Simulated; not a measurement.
Am+, configuration [Xe] 4f14 5d10 5f7 6p6 7s1 6d2 (not the ground configuration).

All-electron calculation, Dirac Kohn-Sham, OLYP, spin-unpolarised, spherical densities, point nucleus; open shells are shared between the two j in proportion to 2j + 1. Program: a radial shooting solver on a logarithmic mesh with Libxc functionals.

Energy parts (eV):
part                       energy
total                  -830669.22
kinetic                1038961.94
electron-nucleus      -2162889.11
Hartree                 307351.51
exchange-correlation    -14093.56

Orbitals (lengths in bohr, moments of r in powers of bohr):
| orbital | occ. | eigenvalue (eV) | <r> | small-component weight |
|---|---|---|---|---|
| 1s1/2 | 2 | -125340.9 | 0.01299 | 1.38e-01 |
| 2s1/2 | 2 | -23716.43 | 0.05371 | 3.27e-02 |
| 2p1/2 | 2 | -22884.61 | 0.04332 | 3.28e-02 |
| 2p3/2 | 4 | -18386.65 | 0.05397 | 2.73e-02 |
| 3s1/2 | 2 | -6059.326 | 0.1401 | 1.13e-02 |
| 3p1/2 | 2 | -5683.050 | 0.1314 | 1.12e-02 |
| 3p3/2 | 4 | -4637.430 | 0.1505 | 9.60e-03 |
| 3d3/2 | 4 | -4053.275 | 0.1295 | 9.50e-03 |
| 3d5/2 | 6 | -3845.009 | 0.1351 | 9.11e-03 |
| 4s1/2 | 2 | -1582.514 | 0.3035 | 4.14e-03 |
| 4p1/2 | 2 | -1411.740 | 0.3013 | 4.04e-03 |
| 4p3/2 | 4 | -1134.418 | 0.3387 | 3.42e-03 |
| 4d3/2 | 4 | -866.0061 | 0.3339 | 3.21e-03 |
| 4d5/2 | 6 | -815.5399 | 0.3449 | 3.06e-03 |
| 4f5/2 | 6 | -461.8274 | 0.3309 | 2.72e-03 |
| 4f7/2 | 8 | -448.2948 | 0.3363 | 2.66e-03 |
| 5s1/2 | 2 | -365.9507 | 0.6260 | 1.38e-03 |
| 5p1/2 | 2 | -298.0815 | 0.6488 | 1.28e-03 |
| 5p3/2 | 4 | -229.7598 | 0.7283 | 1.05e-03 |
| 5d3/2 | 4 | -130.9065 | 0.8066 | 8.54e-04 |
| 5d5/2 | 6 | -120.7028 | 0.8342 | 8.06e-04 |
| 5f5/2 | 3 | -15.8521 | 1.225 | 4.03e-04 |
| 5f7/2 | 4 | -14.5554 | 1.258 | 3.85e-04 |
| 6p1/2 | 2 | -42.7887 | 1.517 | 2.77e-04 |
| 6p3/2 | 4 | -31.2573 | 1.749 | 2.08e-04 |
| 6d3/2 | 0.8 | -9.3471 | 2.579 | 9.43e-05 |
| 6d5/2 | 1.2 | -8.5270 | 2.723 | 8.45e-05 |
| 7s1/2 | 1 | -10.0019 | 3.506 | 5.27e-05 |

The highest occupied level is 6d5/2 at -8.527 eV. Summed over all electrons, <r^2> = 78.95 bohr^2, which gives a Langevin (diamagnetic) susceptibility term of -62.5 x 10^-6 cm^3/mol. The density falls to 0.001 e/bohr^3 at r = 4.70 bohr.

Run time: the calculation behind this needed 0.23 s of wall time on one thread (processor not recorded).
